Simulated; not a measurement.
The gradient vanishes at this geometry of ReH3.

```xyz
4

Re    -0.0755    -0.1034     0.5436
H      1.3782     0.2068    -0.1439
H     -0.5131     1.2882    -0.2009
H     -0.7897    -1.3916    -0.1987
```
Charge 0, spin multiplicity 3.

**Question.** Minimum or saddle, according to PBE/def2-TZVP with def2 ECPs, unrestricted as run?

**Answer.** Minimum. Harmonic wavenumbers (cm⁻¹): 243, 647, 688, 2072, 2091, 2116. No other multiplicity that converged ends lower. At this point <S²> = 2.02. Spin–orbit coupling is left out, which matters for heavy atoms.
